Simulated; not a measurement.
Mulliken charges of C3H4IIn (`C#[C][In]([CH3])[I]`) from PBE/def2-TZVPP (PBE0-D4/def2-TZVP geometry).

| atom | x (Å) | y (Å) | z (Å) | charge (e) |
| --- | --- | --- | --- | --- |
| C1 | 0.846 | 2.607 | 1.326 | 0.102 |
| C2 | 0.564 | 1.682 | 0.600 | -0.471 |
| In3 | 0.071 | 0.077 | -0.631 | 0.627 |
| C4 | -0.673 | -1.841 | -0.078 | -0.536 |
| I5 | 0.466 | 0.567 | -3.225 | -0.309 |
| H6 | 1.097 | 3.427 | 1.960 | 0.205 |
| H7 | -1.228 | -2.270 | -0.911 | 0.134 |
| H8 | 0.171 | -2.490 | 0.160 | 0.120 |
| H9 | -1.314 | -1.757 | 0.799 | 0.128 |

Q: By hand: the dipole of these point charges (1 e Å = 4.8032 D).

A: Σ q r = (-0.005, 0.208, 0.897) e Å, of length 0.921 e Å = 4.42 D.

Q: How does the dipole of the full density compare? (Estimate.)

A: the program gave: (-0.123, -0.239, 0.467) e Å, 2.59 D; the point charges give 1.71 times that, at 42° from its direction.

Point charges leave out the atoms' own dipoles, such as those of lone pairs, and Mulliken's split depends on the basis, so the two needn't agree.

Wall times of runs on this molecule (9 atoms): PBE0-D4/def2-TZVPP single point, 3.8 s; PBE0-D4/def2-TZVP relaxation, 1.7 min; PBE0-D4/def2-TZVP vibrational analysis, 2.9 min. They ran on 4 threads of Arm Neoverse V2. The hosts were shared, and the program was a development build.
